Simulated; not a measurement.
The numbers below are computed, except where a source is named.
The magnesium ion Mg4+, 8 electrons, occupied as [He] 2s2 2p4 (the NIST ground configuration).

Level of theory: Dirac Kohn-Sham, PBE, spin-unpolarised, spherical densities, finite nucleus; open shells are shared between the two j in proportion to 2j + 1; Fermi nuclear charge, rms radius 3.057 fm (a radial shooting solver on a logarithmic mesh with Libxc functionals).

Energy parts (eV):
part                      energy
total                  -5233.452
kinetic                 5244.217
electron-nucleus      -11885.348
Hartree                 1787.241
exchange-correlation    -379.563

Orbitals (lengths in bohr, moments of r in powers of bohr; r(max) is where P^2 peaks; r(90%) holds 90 % of the orbital's charge):
| orbital | occ. | eigenvalue (eV) | <r> | r(90%) | <r^4> | r(max) |
|---|---|---|---|---|---|---|
| 1s1/2 | 2 | -1359.055 | 0.1305 | 0.233 | 0.001364 | 0.08505 |
| 2s1/2 | 2 | -160.7410 | 0.6488 | 1.02 | 0.4491 | 0.5276 |
| 2p1/2 | 1.33333 | -129.0675 | 0.6049 | 1.01 | 0.4393 | 0.4492 |
| 2p3/2 | 2.66667 | -128.7085 | 0.6066 | 1.01 | 0.4433 | 0.4505 |
| 3s1/2 | 0 | -46.1028 | 1.875 | 2.75 | 24.16 | 1.699 |

The highest occupied level is 2p3/2 at -128.71 eV. The electron density at the nucleus is 1170 e/bohr^3. The density falls to 0.001 e/bohr^3 at r = 1.90 bohr. For comparison, the ionisation energy in NIST's Atomic Spectra Database is 141.33 eV (semi-empirical). In exact Kohn-Sham theory the highest level is minus the ionisation energy, but local and semilocal functionals leave it too shallow, through self-interaction and a potential that decays too fast; potentials with the right tail come closer.

Beside tabulated values, note that spin-unpolarised runs miss the spin-polarisation part of the exchange energy of open shells.

Run time: the run behind this needed 0.05 s of wall time on one thread (processor not recorded).
